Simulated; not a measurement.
Species: a nucleus of charge 98.25 with 96 electrons. Configuration: [Rn] 5f10.

All-electron calculation, Dirac Kohn-Sham, PBE, spin-unpolarised, spherical densities, point nucleus; open shells fill j = l - 1/2 first. Program: a radial shooting solver on a logarithmic mesh with Libxc functionals.

Energy parts (hartree):
part                       energy
total                 -33331.1770
kinetic                42658.6471
electron-nucleus      -87695.0434
Hartree                12247.3109
exchange-correlation    -542.0915

Orbitals (lengths in bohr, moments of r in powers of bohr; <r^-3> diverges for s and p1/2; r(90%) holds 90 % of the orbital's charge):
| orbital | occ. | eigenvalue (hartree) | r(90%) | <1/r> | <r^-3> | <r^2> | small-component weight |
|---|---|---|---|---|---|---|---|
| 1s1/2 | 2 | -5010.538 | 0.0230 | 139.7 | - | 0.0002154 | 1.49e-01 |
| 2s1/2 | 2 | -960.3370 | 0.0809 | 35.84 | - | 0.003139 | 3.57e-02 |
| 2p1/2 | 2 | -927.4293 | 0.0697 | 35.66 | - | 0.002132 | 3.58e-02 |
| 2p3/2 | 4 | -731.0721 | 0.0845 | 24.60 | 44990 | 0.003290 | 2.94e-02 |
| 3s1/2 | 2 | -247.8295 | 0.197 | 12.91 | - | 0.02038 | 1.24e-02 |
| 3p1/2 | 2 | -232.9701 | 0.189 | 12.78 | - | 0.01820 | 1.23e-02 |
| 3p3/2 | 4 | -186.9398 | 0.216 | 9.841 | 11490 | 0.02425 | 1.04e-02 |
| 3d3/2 | 4 | -164.2406 | 0.193 | 9.745 | 2059 | 0.01804 | 1.03e-02 |
| 3d5/2 | 6 | -155.2938 | 0.200 | 9.199 | 1520 | 0.01962 | 9.85e-03 |
| 4s1/2 | 2 | -65.94197 | 0.411 | 5.531 | - | 0.09325 | 4.60e-03 |
| 4p1/2 | 2 | -59.13799 | 0.413 | 5.409 | - | 0.09233 | 4.49e-03 |
| 4p3/2 | 4 | -46.74375 | 0.466 | 4.404 | 3145 | 0.1184 | 3.76e-03 |
| 4d3/2 | 4 | -36.17948 | 0.469 | 4.230 | 536.4 | 0.1157 | 3.54e-03 |
| 4d5/2 | 6 | -33.96203 | 0.484 | 4.038 | 384.5 | 0.1237 | 3.37e-03 |
| 4f5/2 | 6 | -20.04418 | 0.480 | 3.794 | 98.78 | 0.1131 | 3.03e-03 |
| 4f7/2 | 8 | -19.43547 | 0.487 | 3.722 | 91.59 | 0.1169 | 2.96e-03 |
| 5s1/2 | 2 | -15.51312 | 0.827 | 2.498 | - | 0.3849 | 1.57e-03 |
| 5p1/2 | 2 | -12.74985 | 0.861 | 2.382 | - | 0.4123 | 1.47e-03 |
| 5p3/2 | 4 | -9.59521 | 0.976 | 1.999 | 795.6 | 0.5294 | 1.20e-03 |
| 5d3/2 | 4 | -5.59743 | 1.10 | 1.779 | 115.5 | 0.6464 | 9.83e-04 |
| 5d5/2 | 6 | -5.12982 | 1.14 | 1.703 | 81.23 | 0.6952 | 9.23e-04 |
| 6s1/2 | 2 | -2.72157 | 1.84 | 1.039 | - | 1.875 | 3.79e-04 |
| 6p1/2 | 2 | -1.90855 | 2.08 | 0.9199 | - | 2.344 | 3.02e-04 |
| 6p3/2 | 4 | -1.41642 | 2.47 | 0.7558 | 115.6 | 3.268 | 2.14e-04 |
| 5f5/2 | 6 | -0.82773 | 1.84 | 1.174 | 10.65 | 1.606 | 4.74e-04 |
| 5f7/2 | 4 | -0.76573 | 1.92 | 1.137 | 9.511 | 1.729 | 4.48e-04 |

The highest occupied level is 5f7/2 at -20.837 eV. Summed over all electrons, <r^2> = 52.58 bohr^2, which gives a Langevin (diamagnetic) susceptibility term of -41.6 x 10^-6 cm^3/mol.

Timing: the run behind this took 0.23 s of wall time on one thread (processor not recorded).
